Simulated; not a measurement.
Results of a calculation; reference values are marked as such.
The berkelium ion Bk2+, configuration [Rn] 5f9.

Level of theory: Dirac Kohn-Sham, PBE, spin-unpolarised, spherical densities, point nucleus; open shells are shared between the two j in proportion to 2j + 1; speed of light set to 171.295 atomic units (1.25 times the physical value, a model run) (a radial shooting solver on a logarithmic mesh with Libxc functionals).

Energy parts (Ry):
| part | energy |
|---|---|
| total | -61743.8739 |
| kinetic | 70190.8785 |
| electron-nucleus | -154192.2316 |
| Hartree | 23266.2419 |
| exchange-correlation | -1008.7626 |

Orbitals (lengths in bohr, moments of r in powers of bohr; r(90%) holds 90 % of the orbital's charge):
orbital     occ.  eigenvalue (Ry)       <r^4>  r(90%)  small-component weight
1s1/2          2        -9061.263   1.877e-07  0.0252                8.68e-02
2s1/2          2        -1669.378  0.00002645  0.0893                2.02e-02
2p1/2          2        -1614.720  0.00001552  0.0780                2.03e-02
2p3/2          4        -1413.523  0.00002354  0.0867                1.82e-02
3s1/2          2        -429.1792   0.0008940   0.214                7.04e-03
3p1/2          2        -403.4347   0.0007600   0.206                7.01e-03
3p3/2          4        -356.7838    0.001028   0.222                6.39e-03
3d3/2          4        -313.5777   0.0006439   0.199                6.33e-03
3d5/2          6        -302.9210   0.0007068   0.203                6.16e-03
4s1/2          2        -112.6613     0.01721   0.446                2.60e-03
4p1/2          2        -100.7387     0.01739   0.448                2.53e-03
4p3/2          4        -88.30720     0.02279   0.479                2.29e-03
4d3/2          4        -68.17066     0.02310   0.483                2.16e-03
4d5/2          6        -65.56167     0.02501   0.492                2.10e-03
4f5/2          6        -38.47224     0.02405   0.489                1.88e-03
4f7/2          8        -37.73287     0.02500   0.493                1.85e-03
5s1/2          2        -25.81599      0.2888   0.899                8.72e-04
5p1/2          2        -21.02121      0.3409   0.938                8.10e-04
5p3/2          4        -17.90747      0.4514    1.01                7.22e-04
5d3/2          4        -10.33835      0.7172    1.13                5.91e-04
5d5/2          6         -9.79529      0.7855    1.16                5.68e-04
5f5/2    3.85714         -1.48093       6.107    1.88                2.91e-04
5f7/2    5.14286         -1.40621       6.786    1.92                2.81e-04
6s1/2          2         -4.37075       7.548    2.04                1.99e-04
6p1/2          2         -3.01726       12.60    2.32                1.55e-04
6p3/2          4         -2.55064       18.37    2.55                1.28e-04

The highest occupied level is 5f7/2 at -19.132 eV. The density falls to 0.001 e/bohr^3 at r = 3.61 bohr.

Cost: the run behind this took 0.18 s of wall time on one thread (processor not recorded).
